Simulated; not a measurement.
Q: All-electron atom: the astatine ion At+ in [Xe] 4f14 5d9.75 6s2 6p4 5f0.25 (fractional occupations, a model configuration). All-electron calculation, Dirac Kohn-Sham, PBE, spin-unpolarised, spherical densities, finite nucleus; open shells are shared between the two j in proportion to 2j + 1; Fermi nuclear charge, rms radius 5.5391 fm. Program: a radial shooting solver on a logarithmic mesh with Libxc functionals.

Spin-orbit splittings of the eigenvalues, e(l+1/2) - e(l-1/2), with zeta = 2 splitting/(2l+1) and mean radii in bohr:

shell  occ.  splitting (eV)  zeta (eV)  <r> j=l-1/2  <r> j=l+1/2
2p        6            2600       1733      0.05196      0.06126
3p        6           586.0      390.7       0.1559       0.1728
3d       10               ?          ?       0.1498       0.1548
4p        6           146.4      97.57       0.3632       0.3983
4d       10           27.30      10.92       0.4000       0.4110
4f       14           6.496      1.856       0.4148       0.4207
5p        6           29.89      19.92       0.8340       0.9190
5d     9.75           3.963      1.585        1.096        1.132
5f     0.25        0.001157  0.0003306        10.71        10.73
6p        4           3.552      2.368        2.228        2.507

Estimate the 3d splitting.

A: 123.3 eV (zeta = 49.30 eV).

The run behind this took 0.23 s of wall time on one thread (processor not recorded).
